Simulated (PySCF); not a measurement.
The PySCF input:
```python
from pyscf import gto, scf, dft

mol = gto.M(
    atom='''
O    -1.36177222    0.59824745    0.03514722
Se    0.01589860   -0.31251358   -0.02617635
O     1.29420317    0.72993529    0.07610225
''',
    basis='def2-svpd',
    charge=-1,
    spin=1,
    verbose=4,
)

mf = dft.UKS(mol)
mf.xc = 'camb3lyp'
mf.kernel()
```

Question: What does this run give for the <S^2>, Mulliken (on the basis functions themselves) charges in atom order, number of basis functions, total energy, nuclear repulsion energy?

Answer: 
<S^2>: 0.757
Mulliken (on the basis functions themselves) charges in atom order: O1 -0.89, Se2 0.79, O3 -0.89
number of basis functions: 87
total energy: -2551.6801 Eh
nuclear repulsion energy: 186.9235 Eh

These values belong to the state on which the SCF converged, which isn't shown to be the lowest.

Question: Roughly what does it cost on one core?

Answer: very roughly 13 core-seconds.
